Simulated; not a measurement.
All-electron atom: He+ in 1s1.

Method: scalar-relativistic Kohn-Sham, LDA (Slater exchange, Perdew-Wang correlation), spin-polarised, spherical densities, point nucleus; open shells are filled with parallel spins first; computed with a radial shooting solver on a logarithmic mesh with Libxc functionals.

Energy parts (eV):
part                    energy
total                  -52.841
kinetic                 52.357
electron-nucleus      -106.750
Hartree                 16.586
exchange-correlation   -15.033

Orbitals (lengths in bohr, moments of r in powers of bohr; <r^-3> diverges for s and p1/2; r(max) is where P^2 peaks; r(90%) holds 90 % of the orbital's charge):
| orbital | occ. | eigenvalue (eV) | r(max) | <r^-3> | <r^4> | r(90%) |
|---|---|---|---|---|---|---|
| 1s up | 1 | -41.1034 | 0.5051 | - | 1.642 | 1.38 |
| 2s up | 0 | -5.8063 | 3.032 | - | 465.7 | 5.77 |
| 2p up | 0 | -5.0306 | 2.476 | 0.1807 | 388.9 | 5.50 |

The highest occupied level is 1s up at -41.103 eV. Summed over all electrons, <r^2> = 0.7997 bohr^2, which gives a Langevin (diamagnetic) susceptibility term of -0.633 x 10^-6 cm^3/mol. The density falls to 0.001 e/bohr^3 at r = 2.01 bohr. Spin moment in Bohr magnetons: 1. For comparison, the ionisation energy in NIST's Atomic Spectra Database is 54.418 eV (theoretical). In exact Kohn-Sham theory the highest level is minus the ionisation energy, but local and semilocal functionals leave it too shallow, through self-interaction and a potential that decays too fast; potentials with the right tail come closer.

Run time: the run behind this took 0.03 s of wall time on one thread of Arm Neoverse V2. The host was shared, so the time is rough.
